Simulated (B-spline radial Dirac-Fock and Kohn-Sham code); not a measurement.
## Photoabsorption cross section of Fm⁵⁺ by shell

System: the Fm⁵⁺ ion, configuration [Rn] 5f9.

Level of theory: the independent-particle Dirac-Slater model, thresholds from Dirac-Fock; an atomic code on a B-spline grid.

Computed thresholds (eV): K 141996.1, L1 27662.5, L2 26718.9, L3 20944.5, M1 7293.9, M2 6864.1, M3 5494.2, M4 4833.5, M5 4573.2, N1 2037.4, N2 1838.0, N3 1462.9, N4 1150.1, N5 1083.4, N6 669.8, N7 651.9, O1 534.8, O2 450.7, O3 354.7, O4 229.0, O5 214.5, O6 77.21, O7 74.90, P1 132.7, P2 103.4, P3 84.59.

```tsv
photon energy (eV)	total (b)	K (%)	L (%)	M (%)	N (%)	O (%)	P (%)
80	1.998e+07	–	–	–	–	100.0	–
100	1.916e+07	–	–	–	–	97.6	2.4
150	4.737e+06	–	–	–	–	90.2	9.8
200	771500	–	–	–	–	68.1	31.9
292	588200	–	–	–	–	79.0	21.0
300	579700	–	–	–	–	79.6	20.4
624	794300	–	–	–	–	94.5	5.5
1000	3.000e+06	–	–	–	84.3	15.0	0.7
1940	1.098e+06	–	–	–	85.5	13.7	0.8
2470	665100	–	–	–	84.7	14.4	0.9
5414.7	337400	–	–	67.7	26.4	5.4	0.5
5520	376100	–	–	72.4	22.6	4.7	0.4
36100	13290	–	73.7	19.3	5.3	1.4	0.2
59318.2	3685	–	74.4	18.8	5.2	1.4	0.2
```
